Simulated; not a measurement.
Gas-phase electronic energies from the program, PBE0-D4/def2-TZVP geometries. CCSD(T)/CBS adds triple-zeta CCSD(T) − MP2 to the extrapolated MP2 energy (def2 sets, frozen cores). This one scheme is used for every species. DFT in def2-TZVPP. Scalar relativity is left out up to krypton. One conformer a species, not always the lowest.

`[CH3][Zn][CH]=N` + `[SiH3]S` → `[CH3][Zn][S][SiH3]` + `C=N`  (ligand exchange at a Zn–C bond)

`[CH3][Zn][CH]=N`:

Cartesian coordinates in Å:
```
C 1.296 -1.053 -1.107
Zn 0.182 -0.092 0.157
C -0.991 0.900 1.389
N -2.047 1.547 1.091
H 2.279 -0.583 -1.194
H 0.840 -1.068 -2.100
H 1.443 -2.088 -0.788
H -0.750 0.930 2.462
H -2.252 1.506 0.090
```

`[SiH3]S`:

Cartesian coordinates in Å:
```
Si -0.348 -0.385 -0.095
S 0.693 1.082 1.058
H -1.087 0.231 -1.226
H -1.303 -1.006 0.854
H 0.576 -1.416 -0.632
H 1.468 1.494 0.041
```

`[CH3][Zn][S][SiH3]`:

Cartesian coordinates in Å:
```
C -1.178 2.059 -0.798
Zn -0.983 0.218 -0.246
S -0.815 -1.865 0.367
Si 1.272 -1.899 0.773
H -0.323 2.367 -1.404
H -1.240 2.716 0.072
H -2.084 2.185 -1.393
H 1.646 -0.963 1.867
H 2.082 -1.535 -0.422
H 1.622 -3.281 1.185
```

`C=N`:

Cartesian coordinates in Å:
```
C 0.057 0.118 0.368
N -0.534 -0.568 -0.510
H 0.880 0.814 0.170
H -0.259 0.025 1.409
H -0.144 -0.389 -1.436
```

```csv
species,ωB97M-V energy (Eh)
`[CH3][Zn][CH]=N`,-1913.21681
`[SiH3]S`,-690.07088
`[CH3][Zn][S][SiH3]`,-2508.71438
`C=N`,-94.62411
```

Work out ΔE.

ΔE = (-2508.71438) + (-94.62411) − (-1913.21681) − (-690.07088) = -0.05080 Eh = -133.4 kJ/mol. CCSD(T)/CBS gives -139.7 kJ/mol.

Largest T1 diagnostic among the species: 0.015.

From PBE to PBE0 (25 % exact exchange), in def2-TZVPP and without D4, ΔE moves by −10.0 kJ/mol. The D4 term adds −3.6 kJ/mol with B3LYP and −2.1 kJ/mol with PBE0; it sums over pairs of atoms, weighted by their polarisabilities, and B3LYP, whose exchange is more repulsive, gets the larger term.

B3LYP here is the variant with VWN-RPA as its local correlation; programs differ in this.

Wall times of runs on species here (5 to 10 atoms): PBE0-D4/def2-TZVPP single point (4 runs), 0.8 to 2.6 s each on 2 to 4 threads; B97M-V/def2-TZVPP single point (3 runs), 3.2 to 6 s each on 2 to 4 threads; CCSD(T)/def2-TZVPP single point (2 runs), 2.5 to 8 s each on 2 threads; wB97M-V/def2-TZVPP single point (4 runs), 3.5 to 8.5 s each on 2 to 4 threads; PBE0-D4/def2-TZVP relaxation (4 runs), 7.5 to 24 s each on 2 to 4 threads; PBE0-D4/def2-TZVP vibrational analysis (3 runs), 11 s to 1.7 min each on 2 to 4 threads. They ran on Arm Neoverse V2 or Intel Xeon Platinum 8488C (where recorded). Some hosts were shared, and the program was a development build.
